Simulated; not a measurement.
A set of 12 reactions (isomerisation), with CCSD(T)/CBS values in kJ/mol:

| reaction | ΔE |
| --- | --- |
| `COCCS` → `CCS(C)=O` | 13.0 |
| `CC(N)[SiH2]F` → `NCC[SiH2]F` | -11.1 |
| `F[SiH]1COC=N1` → `O[SiH]1C=C(F)N1` | 95.4 |
| `F[SiH]1COC=N1` → `C[SiH](F)N=C=O` | -147.5 |
| `C#CC(C)O` → `C=CCC=O` | -86.8 |
| `N[SiH2][CH2][GaH2]` → `C[N]([SiH3])[GaH2]` | 24.1 |
| `F[SiH]1COC=N1` → `O[SiH]1CN=C1F` | 175.3 |
| `C1[O][GeH2][SiH2]1` → `[CH3][Ge][O][SiH3]` | -189.1 |
| `N[SiH2][CH2][GaH2]` → `[SiH3]C[NH][GaH2]` | 88.8 |
| `CO[SiH2][SiH2]F` → `FC([SiH3])O[SiH3]` | 192.8 |
| `C/[C]([AlH2])=C\O` → `C=CC[O][AlH2]` | -91.1 |
| `CO[SiH2][SiH2]F` → `C[SiH2]O[SiH2]F` | -254.1 |

Calculated with an electronic-structure code (gas phase, PBE0-D4/def2-TZVP geometries, no zero-point term in ΔE). CCSD(T)/CBS adds triple-zeta CCSD(T) − MP2 to the extrapolated MP2 energy (def2 sets, frozen cores). DFT in def2-TZVPP. B3LYP here is the variant with VWN-RPA as its local correlation; programs differ in this. For Ga, Ge outer-core shells are correlated without core-valence functions, which leaves a few kJ/mol of doubt a bond. Scalar relativity is left out up to krypton. One conformer a species, not always the lowest.

**Question.** Give the mean, mean absolute and largest difference (level minus CCSD(T)/CBS, kJ/mol) for: PBE0-D4, B3LYP-D4, B2PLYP, r2SCAN, PBE0, B3LYP, HF/def2-TZVPP, SCS-MP2/def2-TZVPP, CCSD/def2-TZVPP, CCSD(T)/def2-TZVPP, HF/def2-QZVPP, MP2/def2-QZVPP, HF/CBS(def2), CCSD/CBS(def2). (Estimate.)

**Answer.** The calculation gave: 
| level | mean | mean absolute | largest |
| --- | --- | --- | --- |
| PBE0-D4 | 2.7 | 8.7 | 26.4 |
| B3LYP-D4 | -3.2 | 7.3 | -17.4 |
| B2PLYP | -3.0 | 5.1 | -20.3 |
| r2SCAN | -0.6 | 8.1 | 17.0 |
| PBE0 | 2.5 | 8.8 | 25.6 |
| B3LYP | -3.8 | 7.3 | -22.3 |
| HF/def2-TZVPP | -3.6 | 15.5 | 39.6 |
| SCS-MP2/def2-TZVPP | -2.3 | 5.0 | -17.2 |
| CCSD/def2-TZVPP | 0.3 | 4.5 | 22.2 |
| CCSD(T)/def2-TZVPP | 0.4 | 4.4 | 15.2 |
| HF/def2-QZVPP | -4.2 | 15.7 | 35.6 |
| MP2/def2-QZVPP | -1.5 | 5.6 | -14.8 |
| HF/CBS(def2) | -4.2 | 15.7 | 35.1 |
| CCSD/CBS(def2) | -0.1 | 2.6 | 7.0 |

The largest T1 diagnostic in the set is 0.015, for `F[SiH]1COC=N1` (customary mark 0.02).

CCSD(T)/CBS is a level of theory with its own doubt, and the functionals carry their triple-zeta basis error, so these figures describe this set and don't rank the functionals.

Wall-clock times of runs on species here (10 to 13 atoms): PBE0-D4/def2-TZVPP single point (20 runs), 1.1 to 6.5 s each on 2 to 4 threads; MP2/def2-QZVPP single point (20 runs), 11 to 42 s each on 2 to 4 threads, plus one NVIDIA H100 GPU for one of the runs; PBE0-D4/def2-TZVP relaxation (20 runs), 12 s to 4 min each on 2 to 4 threads; CCSD(T)/def2-TZVPP single point (20 runs), 5.5 s to 6.1 min each on 2 to 4 threads, plus one NVIDIA H100 GPU for one of the runs. They ran on various AMD EPYC, Arm Neoverse and Intel Xeon processors (where recorded). Some hosts and some GPUs were shared, and the program was a development build.
